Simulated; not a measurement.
A nudged elastic band was laid between two geometries of C$_{2}$H$_{8}$OSi$_{2}$ (13 atoms, charge 0, multiplicity 1).

Theory: RKS PBE-D4/def2-SVP.

- movable images: 7
- climbing image: yes
- spring: 5.0 eV/Å²
- optimiser: quadratic models (default)
- start path: through a guess of the saddle point
- force threshold: 0.05 eV/Å
- iteration limit: 60
- end points: relaxed

Image 0:

```xyz
13
Properties=species:S:1:pos:R:3
Si -1.169 1.283 1.132
C -0.012 1.083 -0.360
Si 1.088 -0.428 -0.272
C 0.502 -2.095 -0.764
O 1.331 -1.320 -1.712
H -0.375 1.252 2.411
H -1.909 2.591 1.062
H -2.164 0.156 1.163
H -0.624 1.000 -1.283
H 0.617 1.995 -0.456
H 2.286 -0.265 0.610
H -0.537 -2.262 -1.115
H 0.987 -3.024 -0.402
```

Image 8:

```xyz
13
Properties=species:S:1:pos:R:3
Si -0.849 1.596 1.235
C -0.557 0.754 -0.445
Si -0.065 -1.048 -0.328
C 1.482 -1.722 -1.051
O 1.457 -1.375 0.383
H 0.413 1.582 2.049
H -1.294 3.020 1.036
H -1.923 0.860 1.991
H -1.486 0.837 -1.049
H 0.244 1.302 -0.985
H -1.183 -1.955 0.085
H 2.160 -1.084 -1.655
H 1.621 -2.804 -1.250
```

(1) Which bonds break or form, and what moves?

(2) Give the energies along the band, and the barrier.

(3) What is the geometry of the highest image?

(4) What are the harmonic wavenumbers there?

The band took 8 iterations and about 5 core-minutes.

## Answers

(1) No bond is made or broken. The dihedral Si1–C2–Si3–C4 goes from 82 to -123°.

(2) The forces met the threshold. The highest image is number 4 of 0 to 8, 0.054 eV above the first end and 0.052 eV above the last; the last end lies 0.002 eV above the first. A vibrational analysis at the climbing image gives one clearly imaginary mode, 49i cm⁻¹: a first-order saddle point.

```json
{"image": "0", "path coordinate (Å)": "0.00", "energy (eV)": "0.000", "dihedral Si1–C2–Si3–C4 (°)": "82"}
{"image": "1", "path coordinate (Å)": "0.90", "energy (eV)": "0.005", "dihedral Si1–C2–Si3–C4 (°)": "101"}
{"image": "2", "path coordinate (Å)": "1.80", "energy (eV)": "0.021", "dihedral Si1–C2–Si3–C4 (°)": "121"}
{"image": "3", "path coordinate (Å)": "2.70", "energy (eV)": "0.042", "dihedral Si1–C2–Si3–C4 (°)": "141"}
{"image": "4", "path coordinate (Å)": "3.60", "energy (eV)": "0.054", "dihedral Si1–C2–Si3–C4 (°)": "162"}
{"image": "5", "path coordinate (Å)": "4.44", "energy (eV)": "0.046", "dihedral Si1–C2–Si3–C4 (°)": "-179"}
{"image": "6", "path coordinate (Å)": "5.29", "energy (eV)": "0.026", "dihedral Si1–C2–Si3–C4 (°)": "-160"}
{"image": "7", "path coordinate (Å)": "6.14", "energy (eV)": "0.009", "dihedral Si1–C2–Si3–C4 (°)": "-142"}
{"image": "8", "path coordinate (Å)": "6.98", "energy (eV)": "0.002", "dihedral Si1–C2–Si3–C4 (°)": "-123"}
```

(3) 
```xyz
13
Properties=species:S:1:pos:R:3:forces:R:3
Si -0.983 1.664 1.269 0.00 0.00 0.00
C -0.400 0.761 -0.293 0.00 0.00 0.00
Si 0.618 -0.791 -0.003 0.00 0.00 0.01
C 0.875 -2.075 -1.290 0.00 0.00 0.00
O 1.927 -1.064 -1.074 0.00 0.00 -0.01
H 0.203 2.098 2.087 0.00 0.00 0.00
H -1.797 2.877 0.907 0.00 0.00 0.00
H -1.831 0.749 2.112 0.00 0.00 0.00
H -1.283 0.501 -0.916 0.00 0.00 0.00
H 0.223 1.452 -0.902 0.00 0.00 0.00
H 0.902 -1.097 1.437 0.00 0.00 0.00
H 0.379 -2.001 -2.279 0.00 0.00 0.00
H 1.188 -3.109 -1.041 0.00 0.00 0.00
```

(4) 49i, 118, 122, 210, 225, 447, 510, 557, 672, 674, 694, 733, 748, 773, 818, 897, 912, 915, 953, 986, 1041, 1075, 1077, 1323, 1401, 2161, 2169, 2172, 2181, 2981, 2988, 3050, 3065 cm⁻¹.

Time of the run: 2.4 min on 2 threads of Arm Neoverse V2, with other jobs on the host, peak memory 0.15 GiB.
